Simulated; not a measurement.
Q: The table gives one normalised radial function P(r) = r R(r) of Am in [Rn] 5f7 7s2 (r in bohr). Method: scalar-relativistic Kohn-Sham, BLYP, spin-polarised, spherical densities, point nucleus; open shells are filled with parallel spins first (spin-orbit coupling, left out, can overturn this in heavy ions); computed with a radial shooting solver on a logarithmic mesh with Libxc functionals.

r	P
0.000621	0.0011
0.000862	0.0019
0.001187	0.0031
0.001635	0.0051
0.002269	0.0086
0.003125	0.0140
0.004304	0.0228
0.005975	0.0368
0.008228	0.0572
0.01133	0.0852
0.01573	0.1199
0.02166	0.1509
0.02983	0.1596
0.04141	0.1150
0.05703	-0.0003
0.07853	-0.1520
0.109	-0.2186
0.1501	-0.0651
0.2068	0.2215
0.287	0.2767
0.3953	-0.0957
0.5487	-0.4514
0.7556	-0.1936
1.041	0.4710
1.445	0.8707
1.989	0.7436
2.74	0.3941
3.803	0.1278
5.237	0.0246
7.212	0.0023
10.01	0.0001
13.79	0.0000

Which n and l does it have? It may be an empty orbital.

A: n = 6, l = 1: the number of nodes gives n - l - 1 = 4, the rise at small r (about r^(l+1), flatter next to the nucleus through relativity) gives l, and the extent must fit the shell. The curve is that of 6p down; the table hardly tells the two spins apart. 6p down: eigenvalue -20.899 eV, 4 radial nodes at r = 0.0570, 0.162, 0.371, 0.834 bohr, <r> = 1.78 bohr, 90 % of the charge inside 2.60 bohr.

The run behind this took 0.51 s of wall time on one thread (processor not recorded).
